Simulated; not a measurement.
Consider the redistribution: `[AlH2][O][SiH2][AlH2]` + `C[SiH2]N[SiH2]O` → `O[SiH2]N[SiH2][AlH2]` + `CO[SiH2][AlH2]`.

Program: an electronic-structure code. Geometries: PBE0-D4/def2-TZVP. ΔE: electronic, gas phase. CCSD(T)/CBS is the MP2 limit (def2-TZVPP, def2-QZVPP) plus CCSD(T) − MP2 in def2-TZVPP, frozen cores. Functionals use def2-TZVPP. One conformer a species, not always the lowest.

Problem. Is it downhill or uphill in electronic energy at CCSD(T)/CBS, and by how much? (Best estimate.)

Solution. The program gave: Uphill: ΔE = +2.80 eV.

Problem. What do these levels give: PBE0-D4, r2SCAN, HF/def2-TZVPP, CCSD(T)/def2-TZVPP, HF/def2-QZVPP, MP2/def2-QZVPP? (An estimate is asked.)

Solution. The calculation gave: PBE0-D4 2.60, r2SCAN 2.78, HF/def2-TZVPP 2.85, CCSD(T)/def2-TZVPP 2.77, HF/def2-QZVPP 2.87, MP2/def2-QZVPP 2.97 eV.

Largest T1 diagnostic among the species: 0.013.

From PBE to PBE0 (25 % exact exchange), in def2-TZVPP and without D4, ΔE moves by +0.09 eV.

Wall times of runs on species here: CCSD(T)/def2-TZVPP single point (4 runs), 7 s to 9.1 min each. They ran on 2 to 4 threads of various AMD EPYC and Arm Neoverse processors, plus one NVIDIA H100 GPU for one of the runs. Shared hosts and GPUs; development build.
